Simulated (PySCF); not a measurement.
NMR parameters of PtCp(CN)(PH3)

PtCp(CN)(PH3), C6H8NPPt, point group C1.

Geometry (Å), atoms numbered from 1 in this order:
```xyz
17

Pt    0.1584    0.0947   -0.4961
C     1.3861    0.3594    1.3842
C     1.0072   -1.0434    1.4537
C    -0.3787   -1.1053    1.5733
C    -0.8838    0.2522    1.5559
C     0.2213    1.1490    1.5769
H     2.4079    0.7316    1.3221
H     1.6915   -1.8866    1.3777
H    -0.9849   -2.0093    1.6009
H    -1.9292    0.5359    1.6753
H     0.1766    2.2349    1.6302
C     1.5212    0.0893   -1.8907
N     2.3298    0.0870   -2.7298
P    -1.3528    0.1196   -2.1232
H    -2.1903   -1.0129   -2.3076
H    -0.8534    0.2786   -3.4362
H    -2.3553    1.1248   -2.1062
```

GIAO calculations in PySCF 2.14 on the PBE0-D3(BJ)/def2-SVP structure: isolated species, scalar relativity only through the core potential, equivalent atoms averaged; basis pcSseg-1 (def2-TZVP on Pt).

(1) Give the isotropic shieldings (ppm) with B3LYP, PBE0.

(2) And the chemical shifts, against references computed in the same way?

(3) Which part of the shielding of P14 depends on the functional?

Answers

(1) 
```json
{"atoms": "P14", "environment": "phosphorus bonded to Pt, 3 H", "B3LYP": "420.7", "PBE0": "443.5"}
{"atoms": "N13", "environment": "nitrogen bonded to C", "B3LYP": "-91.4", "PBE0": "-88.2"}
{"atoms": "C12", "environment": "carbon bonded to N, Pt", "B3LYP": "49.0", "PBE0": "52.5"}
{"atoms": "C2/C3/C4/C5/C6", "environment": "carbon bonded to 2 C, Pt, H", "B3LYP": "81.6", "PBE0": "87.2"}
{"atoms": "H7/H8/H9/H10/H11", "environment": "hydrogen on a carbon bonded to 2 C, Pt", "B3LYP": "25.87", "PBE0": "25.67"}
{"atoms": "H15/H16/H17", "environment": "hydrogen on a phosphorus bonded to Pt", "B3LYP": "26.64", "PBE0": "26.51"}
{"atoms": "HOMO–LUMO gap (eV)", "environment": "–", "B3LYP": "4.03", "PBE0": "4.45"}
```

(2) 
```json
{"atoms": "P14", "nucleus, reference": "31P, H3PO4", "B3LYP": "-123.2", "PBE0": "-133.3"}
{"atoms": "N13", "nucleus, reference": "15N, NH3", "B3LYP": "355.0", "PBE0": "353.9"}
{"atoms": "C12", "nucleus, reference": "13C, TMS", "B3LYP": "130.3", "PBE0": "131.9"}
{"atoms": "C2/C3/C4/C5/C6", "nucleus, reference": "13C, TMS", "B3LYP": "97.6", "PBE0": "97.2"}
{"atoms": "H7/H8/H9/H10/H11", "nucleus, reference": "1H, TMS", "B3LYP": "5.52", "PBE0": "5.60"}
{"atoms": "H15/H16/H17", "nucleus, reference": "1H, TMS", "B3LYP": "4.74", "PBE0": "4.75"}
```

(3) Diamagnetic: B3LYP 967, PBE0 966 ppm; paramagnetic: B3LYP -546, PBE0 -523 ppm. The diamagnetic part, set mainly by inner electrons, hardly moves; the paramagnetic part goes with low-lying magnetically allowed excitations and carries the spread.

Pt is described by an effective core potential, so it has no shielding of its own here; spin–orbit effects on the atoms bonded to it, which can be large, are absent, and the values of these neighbours are rough. The averaged C atoms aren't alike in the static structure (σ from 73 to 92 ppm); the average presumes fast exchange among these sites. Experimental scales use liquid or dissolved standards, which lie at an offset from isolated NH3 (liquid NH3: subtract about 20 ppm) and H3PO4. Unscaled 15N shifts of sp2 nitrogen come out 20 to 40 ppm too high even then.

Wall times with 17 atoms in the input: B3LYP/pcSseg-1 Pt:def2-TZVP NMR shielding, 2.3 min; PBE0/pcSseg-1 Pt:def2-TZVP NMR shielding, 3.2 min. They ran on one thread of Intel Xeon at 2.5 GHz. The times give a sense of scale, and aren't a controlled comparison. The hosts were shared, so the times are rough.
